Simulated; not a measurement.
All-electron atom: the protactinium ion Pa28+ in [Kr] 4d10 4f14 5s2 5p1 (the NIST ground configuration).

Method: non-relativistic Kohn-Sham, TPSS, spin-polarised, spherical densities, point nucleus; open shells are filled with parallel spins first (spin-orbit coupling, left out, can overturn this in heavy ions); meta-GGA in the generalised Kohn-Sham scheme; relativity is left out, which matters for an element this heavy; computed with a radial shooting solver on a logarithmic mesh with Libxc functionals.

Energy parts (eV):
| part | energy |
|---|---|
| total | -671612.35 |
| kinetic | 671506.60 |
| electron-nucleus | -1544916.81 |
| Hartree | 212632.08 |
| exchange-correlation | -10834.23 |

Orbitals (lengths in bohr, moments of r in powers of bohr; r(90%) holds 90 % of the orbital's charge):
orbital  occ.  eigenvalue (eV)  r(90%)
1s up       1        -99009.07  0.0295
1s down     1        -99008.78  0.0295
2s up       1        -17743.91   0.106
2s down     1        -17743.80   0.106
2p up       3        -17182.41  0.0945
2p down     3        -17182.18  0.0945
3s up       1        -4995.626   0.252
3s down     1        -4995.477   0.252
3p up       3        -4722.601   0.244
3p down     3        -4722.391   0.244
3d up       5        -4215.369   0.219
3d down     5        -4215.151   0.219
4s up       1        -1775.763   0.522
4s down     1        -1775.388   0.521
4p up       3        -1649.569   0.526
4p down     3        -1649.147   0.526
4d up       5        -1415.518   0.531
4d down     5        -1415.052   0.531
4f up       7        -1093.111   0.528
4f down     7        -1092.623   0.528
5s up       1        -863.6843   0.964
5s down     1        -860.0206   0.965
5p up       1        -809.4594   0.990
5p down     0        -805.8530   0.991

The highest occupied level is 5p up at -809.46 eV. Virial ratio -V/T = 2.00016. Summed over all electrons, <r^2> = 6.797 bohr^2, which gives a Langevin (diamagnetic) susceptibility term of -5.38 x 10^-6 cm^3/mol. Spin moment in Bohr magnetons: 1.

Timing: the calculation behind this took 0.28 s (wall time) on one thread (processor not recorded).
